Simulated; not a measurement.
All-electron atom: F2+ in [He] 2s2 2p3. All-electron calculation, Dirac Kohn-Sham, LDA (Slater exchange, Perdew-Wang correlation), spin-unpolarised, spherical densities, finite nucleus; open shells are shared between the two j in proportion to 2j + 1; Fermi nuclear charge, rms radius 2.8976 fm. Program: a radial shooting solver on a logarithmic mesh with Libxc functionals.

Radial electron density D(r) = 4 pi r^2 rho(r):

```
   r/bohr * D(r) (the largest magnitude, 9.71, reaches the edge; | marks zero)
  0.01289 |   *
  0.01639 |     *
    0.021 |         *
   0.0267 |             *
  0.03394 |                   *
  0.04315 |                           *
  0.05485 |                                   *
  0.06973 |                                            *
  0.08864 |                                                   *
   0.1127 |                                                      *
   0.1433 |                                                   *
   0.1821 |                                           *
   0.2315 |                                *
   0.2967 |                       *
   0.3771 |                     *
   0.4794 |                        *
   0.6095 |                             *
   0.7748 |                             *
    0.985 |                      *
    1.252 |             *
    1.592 |     *
    2.024 | *
    2.572 *
    3.297 *
    4.191 *
```

D(r) has 2 maxima, at r = 0.115, 0.693 bohr, and minima at 0.365 bohr, inside which lie 2.21 electrons.

Run time: the run behind this took 0.05 s of wall time on one thread (processor not recorded).
